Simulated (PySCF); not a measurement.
Predicted microwave data (PBE0/pcSseg-1 in PySCF (dipole) on a GFN2-xTB geometry, gas phase) for one isomer of C4H11NSi3:

```
Rotational constants : A = 1457, B = 976.8, C = 751.7 MHz
Dipole components    : |μa| = 1.22 D, |μb| = 3.98 D, |μc| = 0.13 D
Inertial defect      : -192.05 u·Å²
κ                    : -0.36
```

Question: Which candidate fits, each taken in the one conformer that was computed?
A. `[N:1]#[C:2][C@@H:3]1[SiH2:4][CH2:5][Si@@H:6]1[CH2:7][SiH3:8]` with C5–Si6–C7–Si8 -35°, C2–C3–Si4–C5 -129°, C3–Si4–C5–Si6 9°, Si4–C5–Si6–C7 106°, C2–C3–Si6–C5 129°
B. `[CH:1]#[C:2][C:3]1([SiH3:4])[SiH2:5][N:6]([CH3:7])[SiH2:8]1` with C2–C3–Si5–N6 122°, C3–Si5–N6–C7 179°, Si5–N6–Si8–C3 7°, C2–C3–Si8–N6 -122°
C. `[CH3:1][CH2:2][Si@@H:3]1[CH2:4][SiH2:5][Si@@H:6]1[C:7]#[N:8]` with C1–C2–Si3–C4 167°
D. `[CH3:1][SiH2:2][Si@@H:3]1[CH2:4][SiH2:5][C@@H:6]1[C:7]#[N:8]` with C1–Si2–Si3–C4 57°, Si2–Si3–C4–Si5 -110°, Si3–C4–Si5–C6 -7°, C4–Si5–C6–C7 126°, Si2–Si3–C6–Si5 110°
E. `[CH:1]#[C:2][CH2:3][C@@H:4]1[SiH2:5][SiH2:6][Si@H:7]1[NH2:8]` with C2–C3–C4–Si5 -179°, Si6–Si7–N8–H 175° and 38°

Answer: D. It is C[SiH2][Si@@H]1C[SiH2][C@@H]1C#N, an asymmetric top, point group C1. The candidates at the same level (rigid rotor, commonest isotopes):

| SMILES | A (MHz) | B (MHz) | C (MHz) | μa (D) | μb (D) | μc (D) | Δ (u·Å²) | point group | rotor |
| --- | --- | --- | --- | --- | --- | --- | --- | --- | --- |
| CC[Si@@H]1C[SiH2][Si@@H]1C#N | 1256 | 1048 | 663.1 | 1.13 | 3.80 | 0.94 | -122.77 | C1 | asymmetric top |
| C[SiH2][Si@@H]1C[SiH2][C@@H]1C#N | 1457 | 976.8 | 751.7 | 1.22 | 3.98 | 0.13 | -192.05 | C1 | asymmetric top |
| C#CC1([SiH3])[SiH2]N(C)[SiH2]1 | 1737 | 885.2 | 827.8 | 1.58 | 0.20 | 0.00 | -251.35 | Cs | asymmetric top |
| N#C[C@@H]1[SiH2]C[Si@@H]1C[SiH3] | 1356 | 1022 | 819.9 | 1.04 | 4.27 | 0.93 | -250.91 | C1 | asymmetric top |
| C#CC[C@@H]1[SiH2][SiH2][Si@H]1N | 1665 | 877.1 | 626.8 | 0.29 | 0.34 | 1.14 | -73.45 | C1 | asymmetric top |

`C#CC[C@@H]1[SiH2][SiH2][Si@H]1N` has C 17 % too low; `C#CC1([SiH3])[SiH2]N(C)[SiH2]1` has A 19 % too high; `CC[Si@@H]1C[SiH2][Si@@H]1C#N` has A 14 % too low; `N#C[C@@H]1[SiH2]C[Si@@H]1C[SiH3]` has C 9 % too high. No structure here is proved a minimum.

Cost: 5 timed runs behind this (PBE0/pcSseg-1 NMR shielding; inputs of 19 atoms) needed 41 s to 2.9 min of wall time each (median 2.7 min), on one thread of various Arm Neoverse and Intel Xeon processors. The hosts were shared, so the times are rough.
